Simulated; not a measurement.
The same group exchange along the group O, S, Se.

Isolated molecules relaxed with PBE0-D4/def2-TZVP; ΔE leaves out vibrations. CCSD(T)/CBS adds triple-zeta CCSD(T) − MP2 to the extrapolated MP2 energy (def2 sets, frozen cores). DFT in def2-TZVPP. For Ga, Ge, Se outer-core shells are correlated without core-valence functions, which leaves a few kJ/mol of doubt a bond. Scalar relativity is left out up to krypton. One conformer a species, not always the lowest.

| reaction | r2SCAN-D4 (kJ/mol) | CCSD(T)/def2-SVP (kJ/mol) | HF/CBS(def2) (kJ/mol) | RPA@PBE/def2-TZVPP (kJ/mol) | CCSD(T)/CBS(def2) (kJ/mol) |
| --- | --- | --- | --- | --- | --- |
| `C[O][GeH2][CH3]` + `[F][GaH][F]` → `C[O][Ga]([F])[F]` + `[CH3][GeH3]` | -4 | -19 | -4 | -8 | -5 |
| `C[S][GeH2][CH3]` + `[F][GaH][F]` → `C[S][Ga]([F])[F]` + `[CH3][GeH3]` | -31 | -40 | -32 | -30 | -30 |
| `[CH3][GeH2][Se]C` + `[F][GaH][F]` → `C[Se][Ga]([F])[F]` + `[CH3][GeH3]` | -36 | -43 | -37 | -35 | -35 |

Largest T1 diagnostic: 0.015, for `[F][GaH][F]`.

Wall times of runs on species here: PBE0-D4/def2-TZVP vibrational analysis (8 runs), 9 s to 7.1 min each. They ran on 2 to 4 threads of various AMD EPYC, Arm Neoverse and Intel Xeon processors (where recorded). Some shared hosts; development build.
